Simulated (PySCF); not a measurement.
# Broadened absorption spectrum of Cu(CO)(OH)

Species: Cu(CO)(OH), CHCuO2 (singlet state).
SMILES: `[O+]#[C-]->[Cu][OH]`

The calculation used TDDFT wB97X-D/def2-SVPD, vertical, gas phase, core orbitals frozen in the response (PySCF). Isolated species at its PBE0-D3(BJ)/def2-SVP geometry, gas phase.

Computed states:

| state | E (eV) | f |
| --- | --- | --- |
| S1 | 3.89 | 0.0000 |
| S2 | 4.07 | 0.020 |
| S3 | 4.09 | 0.019 |
| S4 | 4.42 | 0.047 |
| S5 | 4.92 | 0.0029 |
| S6 | 5.10 | 0.0001 |
| S7 | 5.10 | 0.0001 |
| S8 | 5.32 | 0.0042 |
| S9 | 5.32 | 0.0027 |
| S10 | 5.62 | 0.173 |
| S11 | 5.91 | 0.060 |
| S12 | 6.09 | 0.0059 |
| S13 | 6.22 | 0.0044 |
| S14 | 6.26 | 0.0010 |
| S15 | 6.44 | 0.038 |

Broadening: Gaussians 0.5 eV wide at half height, area fixed by f = 4.319×10⁻⁹ ∫ε dν̃. The cross-section is σ = 3.8235×10⁻²¹ ε cm², given in Mb (10⁻¹⁸ cm²). The width is an assumption, not a result. The curve ends short of the highest state used, and states not computed would add to its high-energy end.

(1) Give the broadened spectrum and its maxima.

(2) Coming from long wavelengths, where does ε first pass 100 L mol⁻¹ cm⁻¹?

(3) On this curve, what absorbance would a 10⁻³ mol/L sample give at 365 nm over a 1 cm path?

Answers

(1) 
λ (nm), σ (Mb) and a bar:
```
    212.3      33.08 ########################
    217.5      40.92 ##############################
    222.7      38.69 ############################
    227.9      27.51 ####################
    233.2      14.91 ###########
    238.4       6.77 #####
    243.6       2.96 ##
    248.8       1.70 #
    254.0       1.78 #
    259.2       2.85 ##
    264.4       4.82 ####
    269.7       7.44 #####
    274.9       9.96 #######
    280.1      11.80 #########
    285.3      12.73 #########
    290.5      12.85 #########
    295.7      12.35 #########
    300.9      11.37 ########
    306.2       9.97 #######
    311.4       8.29 ######
    316.6       6.49 #####
    321.8       4.77 ####
    327.0       3.30 ##
    332.2       2.14 ##
    337.5       1.31 #
    342.7       0.76 #
    347.9       0.42 
    353.1       0.23 
    358.3       0.12 
    363.5       0.06 
    368.7       0.03 
    374.0       0.01 
    379.2       0.01 
    384.4       0.00 
    389.6       0.00 
    394.8       0.00
```

Maxima: 289 nm (4.29 eV), ε about 3400, made up of S2 (18%), S3 (19%) and S4 (63%); 219 nm (5.66 eV), ε about 11000, made up of S10 (84%) and S11 (14%) (ε in L mol⁻¹ cm⁻¹; maxima over ε = 5, shares over 10%).

(2) At about 349 nm (3.56 eV), 0.33 eV below S1.

(3) 365 nm is 3.397 eV, where ε is about 12 L mol⁻¹ cm⁻¹, so A = ε c l ≈ 0.012 (Beer–Lambert, with the gas-phase spectrum and the assumed width).

All these states lie below the vertical ionisation energy of 9.45 eV (ΔSCF).

The TDDFT wB97X-D/def2-SVPD run behind this (5 atoms in its input) took 49 s on one thread (processor not recorded).
